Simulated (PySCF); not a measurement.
Series: O-capped tin trimers [(RSn)3O(OH)3(HCO2)3]+. Isolated molecules, 0 K electronic values unless said otherwise. Each species was relaxed from one start; no search for lower structures was made at this level. In the def2 sets, heavy atoms carry core potentials.

The HOMO–LUMO gap from two functionals at the same geometries (PBE0-D3(BJ)/def2-SVP), both in PySCF: PBE-D3(BJ)/def2-SVP and B3LYP-D3(BJ)/def2-SVP. B3LYP has the VWN-RPA correlation part, as in Gaussian. 

| species | PBE-D3(BJ)/def2-SVP (eV) | B3LYP-D3(BJ)/def2-SVP (eV) |
|---|---|---|
| R = CH3 ([(CH3Sn)3O(OH)3(HCO2)3]+) | 4.94 | 6.83 |
| R = i-C3H7 ([(i-C3H7Sn)3O(OH)3(HCO2)3]+) | 4.44 | 6.11 |
| R = CF3 ([(CF3Sn)3O(OH)3(HCO2)3]+) | 4.57 | 6.41 |
| R = CF3CH2 ([(CF3CH2Sn)3O(OH)3(HCO2)3]+) | 4.95 | 6.88 |

Over these rows, drawn at random from the members with no instability flagged (it was tested for open shells, ions and some series alone), PBE minus B3LYP-D3(BJ): mean -1.84 eV, from -1.93 eV to -1.67 eV.
